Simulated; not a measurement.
Species: Cn. Configuration: [Rn] 5f14 6d10 7p2 (a chosen configuration; the ground configuration is not known). Method: scalar-relativistic Kohn-Sham, SCAN, spin-polarised, spherical densities, finite nucleus; open shells are filled with parallel spins first (spin-orbit coupling, left out, can overturn this in heavy ions); meta-GGA in the generalised Kohn-Sham scheme; Fermi nuclear charge, rms radius 6.07 fm (estimated from 0.836 A^(1/3) + 0.57 fm); computed with a radial shooting solver on a logarithmic mesh with Libxc functionals.

X-ray form factor f0, the Fourier transform of the density (f0(0) = 112):

sin(theta)/lambda (1/angstrom)  f0 (electrons)
0.05                                   110.369
0.1                                    106.381
0.15                                   101.401
0.2                                     96.120
0.25                                    90.844
0.3                                     85.769
0.4                                     76.614
0.5                                     68.903
0.6                                     62.433
0.8                                     52.220
1                                       44.612
1.25                                    37.685
1.5                                     32.593
2                                       24.848

Cost: the calculation behind this took 0.46 s of wall time on one thread (processor not recorded).
